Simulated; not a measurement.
Ideal-gas functions of C$_{2}$H$_{3}$BFN (`FB1CC=N1`) at 500 K and 1 bar, from a frequency run at PBE0-D4/def2-TZVP.

Molar mass 70.86 g/mol, point group C1 (symmetry number 1), electronic degeneracy 1, moments of inertia 41.194, 102.919, 140.485 u Å². Harmonic wavenumbers (cm⁻¹, unscaled): 46, 396, 478, 615, 831, 868, 931, 977, 1075, 1122, 1147, 1313, 1419, 1485, 1610, 3079, 3090, 3136.

Use S(trans) = R[1.5 ln M + 2.5 ln T − 1.1517]; rotational temperatures θ = 24.2544 K / I; S(rot) = R[ln(√π/σ · √(T³/θAθBθC)) + 1.5]; for each mode x = 1.438777 ν̃/T, S = R[x/(eˣ − 1) − ln(1 − e⁻ˣ)] and H = RT x/(eˣ − 1); 1 cm⁻¹ = 0.0119627 kJ/mol; R = 8.31446 J/(mol·K).

Task: By hand: the entropy, in J/(mol·K).

Result: Translation 172.7. Rotation: θ = 0.5888, 0.2357, 0.1726 K, giving 110.3. Vibration, mode by mode: 25.13, 7.66, 6.29, 4.58, 2.80, 2.58, 2.23, 2.01, 1.61, 1.44, 1.36, 0.93, 0.72, 0.62, 0.46, 0.01, 0.01, 0.01, in all 60.5. Electronic 0.0. Sum 343.5 J/(mol·K).

Task: By hand: H − E and G − E in kJ/mol, counted from the electronic energy.

Result: Zero-point energy ½ × 23618 × 0.0119627 = 141.3; thermal vibration 15.9; translation, rotation and pV give 4 RT = 16.6. H − E = 173.8 kJ/mol, and G − E = 173.8 − 500 × 343.5/1000 = 2.1 kJ/mol.

Vibration gives 18 % of the entropy, 25.1 J/(mol·K) of it from the mode under 150 cm⁻¹: soft modes count most, and the harmonic formula is weakest for them. The sum counts one conformer and one mirror image; others add a mixing term.

Wall times of runs on this molecule (8 atoms): PBE0-D4/def2-TZVP relaxation, 47 s; PBE0-D4/def2-TZVP vibrational analysis, 89 s. They ran on 2 threads of Arm Neoverse V2. The hosts were shared with other jobs. The program was a development build.
